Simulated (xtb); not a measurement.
The aim was a calculation of CH5S, charge +1, singlet, geometry from GFN2-xTB, atoms displaced at random by about 0.06 Å a coordinate with GFN2-xTB (xtb).

The xtb input:
```
$ xtb mol.xyz --gfn 2 --chrg 1 --uhf 0 --opt --cycles 2 --json

# file mol.xyz
7

C     -1.09857331    -0.22095133     0.33583874
S      0.59892499     0.08022143    -0.35372243
H     -1.80074272     0.45616975    -0.21997479
H     -1.45571377    -1.22668250     0.11738173
H     -1.23452530     0.19117438     1.40525937
H      0.83367500     1.16007028     0.41205725
H      1.21539958    -0.66324266     0.72302158
```

What the program printed (banner, timings and long lists left out):

```
     6   1 H        0.921     0.217     1.018     1.578
     7   1 H        0.921     0.217     1.019     1.579

 Mol. C6AA /au·bohr⁶  :        476.453105
 Mol. C8AA /au·bohr⁸  :      15645.256194
 Mol. α(0) /au        :         34.902329

Wiberg/Mayer (AO) data.
largest (>0.10) Wiberg bond orders for each atom

 ---------------------------------------------------------------------------
     #   Z sym  total        # sym  WBO       # sym  WBO       # sym  WBO
 ---------------------------------------------------------------------------
     1   6 C    3.904 --     2 S    1.007     5 H    0.966     3 H    0.961
                             4 H    0.959
     2  16 S    2.924 --     1 C    1.007     7 H    0.939     6 H    0.937
     3   1 H    0.980 --     1 C    0.961
     4   1 H    0.981 --     1 C    0.959
     5   1 H    0.982 --     1 C    0.966
     6   1 H    0.953 --     2 S    0.937
     7   1 H    0.953 --     2 S    0.939
 ---------------------------------------------------------------------------

Topologies differ in total number of bonds
Writing topology from bond orders to xtbtopo.mol

molecular dipole:
                 x           y           z       tot (Debye)
 q only:        0.279       0.120       0.526
   full:        0.291       0.146       0.648       1.843
molecular quadrupole (traceless):
                xx          xy          yy          xz          yz          zz
 q only:        2.653       0.761      -0.664       0.300      -0.204      -1.989
  q+dip:        1.471       0.605       0.159       1.203      -0.184      -1.629
   full:        2.003       0.694       0.024       1.075      -0.230      -2.027

optimized geometry written to: xtbopt.xyz

           -------------------------------------------------
          | TOTAL ENERGY               -7.450810881259 Eh   |
          | GRADIENT NORM               0.009384542422 Eh/α |
          | HOMO-LUMO GAP               6.460477652825 eV   |
           -------------------------------------------------

normal termination of xtb
```

### Question
Find the mistake and give the fix.

### Answer
--cycles 2 stops the optimiser early. The run doesn't converge: `*** FAILED TO CONVERGE GEOMETRY OPTIMIZATION IN 2 ITERATIONS ***`. Mend: leave the default.
```diff
-$ xtb mol.xyz --gfn 2 --chrg 1 --uhf 0 --opt --cycles 2 --json
+$ xtb mol.xyz --gfn 2 --chrg 1 --uhf 0 --opt --json
```
The mended run converges to -7.45109 Eh.
